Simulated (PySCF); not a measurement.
Highest harmonic wavenumber (cm⁻¹) of eight silicon and germanium compounds: PBE-D3(BJ) beside B3LYP-D3(BJ), computed with PySCF for isolated molecules in the bases named; differences from unrounded values. The eight are the first of their class met in an unordered collection, after screening for sound electronic states; none was chosen by its value. Each level has its own optimised geometry.

| molecule | basis | B3LYP-D3(BJ) | PBE-D3(BJ) | difference |
|---|---|---|---|---|
| C₃H₈Si, SMILES C([SiH2]C)=C | def2-SVP | 3199 | 3137 | -62 |
| C2H8FNSi2, SMILES C(=C)[SiH2][Si@@H](F)N | def2-SVP | 3659 | 3588 | -71 |
| Si(H)(F)(Me)(OMe) (C₂H₇FOSi), SMILES C[SiH](OC)F | def2-SVP | 3133 | 3089 | -44 |
| C4H7ClSi, SMILES [SiH3]C(C)=C=CCl | def2-SVP | 3192 | 3121 | -72 |
| C₅H₆Si, SMILES C#C[SiH](C)C#C | def2-SVP | 3456 | 3391 | -66 |
| C₄H₁₀Si₂, SMILES [SiH2](/C=C/[SiH3])C=C | def2-SVP | 3201 | 3139 | -62 |
| C3H5ClSi, SMILES C([Si@@H](C)Cl)#C | def2-SVP | 3455 | 3389 | -66 |
| C₂H₈FNSi₂, SMILES C=C[Si@@H](F)N[SiH3] | def2-SVP | 3577 | 3509 | -68 |

PBE-D3(BJ) lies below B3LYP-D3(BJ) in 8 and above it in 0 of the eight; the mean signed difference is -64 and the largest -72 cm⁻¹.
